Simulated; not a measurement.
Gas-phase electronic energies from the program, PBE0-D4/def2-TZVP geometries. CCSD(T)/CBS is the MP2 limit (def2-TZVPP, def2-QZVPP) plus CCSD(T) − MP2 in def2-TZVPP, frozen cores. DFT in def2-TZVPP. Scalar relativity is left out up to krypton. Each species was taken in one conformer, which may not be the lowest.

Consider the formal exchange of groups at a Zn–Si bond: `[ZnH][SiH]1N[SiH2]1` + `CN(C)C=O` → `C[N](C)[ZnH]` + `O=C[SiH]1N[SiH2]1`.

```json
{"level": "PBE-D4", "ΔE (kJ/mol)": "110.3"}
{"level": "r2SCAN-D4", "ΔE (kJ/mol)": "106.6"}
{"level": "SCS-MP2/def2-QZVPP", "ΔE (kJ/mol)": "84.6"}
{"level": "HF/CBS(def2)", "ΔE (kJ/mol)": "100.2"}
```

(1) What does CCSD(T)/CBS give? (An estimate is asked.)

Largest T1 diagnostic among the species: 0.015.

## Answers

(1) Computed: +91.3 kJ/mol. The listed levels differ from it by 19.0, 15.3, -6.7, 8.9 kJ/mol.

In def2-TZVPP, CCSD(T) changes the Hartree–Fock value by −12.6 kJ/mol (the triples alone add +0.5 kJ/mol) and MP2 changes it by −13.5 kJ/mol. From PBE to PBE0 (25 % exact exchange), in def2-TZVPP and without D4, ΔE moves by +4.8 kJ/mol.

CCSD(T)/CBS has its own doubt, a few kJ/mol, so smaller differences from it don't rank the levels.

Wall-clock times of runs on species here (9 to 12 atoms): PBE-D4/def2-TZVPP single point (4 runs), 1.9 to 2.7 s each; CCSD(T)/def2-TZVPP single point (2 runs), 2.1 to 2.2 min each. They ran on 4 threads of Arm Neoverse V1 or Arm Neoverse V2. The hosts were shared, and the program was a development build.
